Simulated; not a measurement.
Results of a calculation; reference values are marked as such.
Species: Cf4+. Configuration: [Hg] 5f8 6p5 6d1 (not the ground configuration). Code: a radial shooting solver on a logarithmic mesh with Libxc functionals. Model: Dirac Kohn-Sham, LDA (Slater exchange, VWN5 correlation), spin-unpolarised, spherical densities, point nucleus; open shells fill j = l - 1/2 first.

Spin-orbit splittings of the eigenvalues, e(l+1/2) - e(l-1/2), with zeta = 2 splitting/(2l+1) and mean radii in bohr:

| shell | occ. | splitting (eV) | zeta (eV) | <r> j=l-1/2 | <r> j=l+1/2 |
|---|---|---|---|---|---|
| 2p | 6 | 5268 | 3512 | 0.04100 | 0.05210 |
| 3p | 6 | 1234 | 822.6 | 0.1250 | 0.1449 |
| 3d | 10 | 240.5 | 96.19 | 0.1244 | 0.1301 |
| 4p | 6 | 332.2 | 221.4 | 0.2859 | 0.3242 |
| 4d | 10 | 59.52 | 23.81 | 0.3184 | 0.3295 |
| 4f | 14 | 16.32 | 4.663 | 0.3132 | 0.3185 |
| 5p | 6 | 85.16 | 56.77 | 0.6078 | 0.6884 |
| 5d | 10 | 12.71 | 5.083 | 0.7547 | 0.7820 |
| 5f | 8 | 1.867 | 0.5333 | 1.066 | 1.091 |
| 6p | 5 | 15.16 | 10.10 | 1.391 | 1.605 |
| 6d | 1 | 1.433 | 0.5731 | 2.080 | 2.156 |
| 6f | 0 | 0.1372 | 0.03920 | 3.730 | 3.770 |
| 7p | 0 | 3.287 | 2.191 | 3.086 | 3.440 |
| 7d | 0 | 0.3970 | 0.1588 | 4.447 | 4.556 |

Timing: the run behind this took 0.34 s (wall time) on one thread (processor not recorded).
